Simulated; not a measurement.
Exchange energies: the exact (Fock) value of the Kohn-Sham orbitals and density-functional approximations, as 100 (|E| - |E exact|)/|E exact|, negative where the magnitude is too small. Species: C2+ [He] 2s2; Fr [Rn] 7s1; Te+ [Kr] 4d10 5s2 5p3; Yb63+ [He] 2s2 2p3. Calculated with a radial shooting solver on a logarithmic mesh with Libxc functionals: non-relativistic Kohn-Sham, PBE, spin-polarised, spherical densities, point nucleus. Every spin shell is full or empty, so the densities are truly spherical. Functionals are evaluated on that one density, not self-consistently.

| functional | C2+ | Fr | Te+ | Yb63+ |
|---|---|---|---|---|
| exact (hartree) | -4.30517 | -394.333 | -168.586 | -87.5435 |
| LDA | -12.83 | -3.70 | -4.79 | -9.46 |
| B88 | -0.15 | +0.02 | +0.01 | -0.31 |
| PW91 | -0.62 | 0.00 | -0.02 | -0.63 |
| PW86 | +0.74 | -0.46 | -0.22 | +0.06 |
| OPTX | +0.01 | +1.94 | +1.26 | +0.02 |
| WC | -3.01 | -0.64 | -0.86 | -2.27 |
| B86b | -0.09 | -0.05 | -0.02 | -0.33 |
| revTPSS | +0.30 | -0.94 | -0.93 | -0.58 |
| Tao-Mo | +0.67 | -0.87 | -0.82 | -0.31 |
| TASK | -2.71 | -1.79 | -2.22 | -2.52 |
| MVS | -0.54 | +0.03 | +0.06 | -0.48 |

Timing: 4 timed runs behind this took 0.07 to 0.29 s of wall time each, on one thread (processor not recorded).
